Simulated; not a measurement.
Ionisation ladder of americium, from Am to Am21+. Each ion is in the ground configuration listed by NIST, and IE = E(next ion) - E(this ion). Method: Dirac Kohn-Sham, PBE, spin-unpolarised, spherical densities, point nucleus; open shells are shared between the two j in proportion to 2j + 1; computed with a radial shooting solver on a logarithmic mesh with Libxc functionals.

species       configuration  IE, Delta-SCF (eV)  <r> HOMO (bohr)  IE, NIST (eV)       kind  error (eV)
Am             [Rn] 5f7 7s2               6.413             1.41          5.974       exp.      +0.439
Am+            [Rn] 5f7 7s1              11.887             1.38           11.7  semi-emp.      +0.187
Am2+               [Rn] 5f7              22.441             1.35           21.7  semi-emp.      +0.741
Am3+               [Rn] 5f6              36.694             1.26           36.8  semi-emp.      -0.106
Am4+               [Rn] 5f5              52.397             1.20             50     theory      +2.397
Am5+               [Rn] 5f4              69.309             1.15             68     theory      +1.409
Am6+               [Rn] 5f3              99.448             1.11             95     theory      +4.448
Am7+           [Hg] 5f3 6p5              113.87             1.09            110     theory        +3.9
Am8+           [Hg] 5f3 6p4              128.64             1.07            125     theory        +3.6
Am9+           [Hg] 5f3 6p3              143.72             1.06            141     theory        +2.7
Am10+          [Hg] 5f3 6p2              154.01             1.04            163     theory        -9.0
Am11+          [Hg] 5f2 6p2              175.29             1.45            184     theory        -8.7
Am12+          [Hg] 5f1 6p2              197.31             1.42            206     theory        -8.7
Am13+              [Hg] 6p2              213.90             1.39            225     theory       -11.1
Am14+              [Hg] 6p1              230.67             1.37            242     theory       -11.3
Am15+                  [Hg]              289.57             1.18            284     theory        +5.6
Am16+    [Xe] 4f14 5d10 6s1              308.84             1.17            305     theory        +3.8
Am17+        [Xe] 4f14 5d10              429.68            0.783            424     theory        +5.7
Am18+         [Xe] 4f14 5d9              458.56            0.774            451     theory        +7.6
Am19+         [Xe] 4f14 5d8              487.87            0.766            481     theory        +6.9
Am20+         [Xe] 4f14 5d7              517.59            0.758            511     theory        +6.6
Am21+         [Xe] 4f14 5d6              547.72            0.751            541     theory        +6.7

Reference values: NIST Atomic Spectra Database (exp. = measured, semi-emp. = semi-empirical, theory = theoretical value adopted there). Errors are taken from the NIST values before rounding. The ionisation energy per charge of the ion left behind rises most, in proportion, at Am17+ ([Xe] 4f14 5d10), from 18.167 to 23.871 eV. Against the entries that are not theoretical the mean signed error is +3.0 % and the largest +7.4 %. Spin polarisation and multiplet splitting are left out, so open shells lie too high by an amount that depends on their filling. Sharing an open shell by 2j + 1 raises it above the true ground level by a part of the spin-orbit splitting, which enters the differences from NIST.

Beside tabulated values, note that spin-unpolarised runs miss the spin-polarisation part of the exchange energy of open shells.

Time and hardware: 23 timed runs behind this needed 0.18 to 0.25 s of wall time each (median 0.22 s), on one thread (processor not recorded).
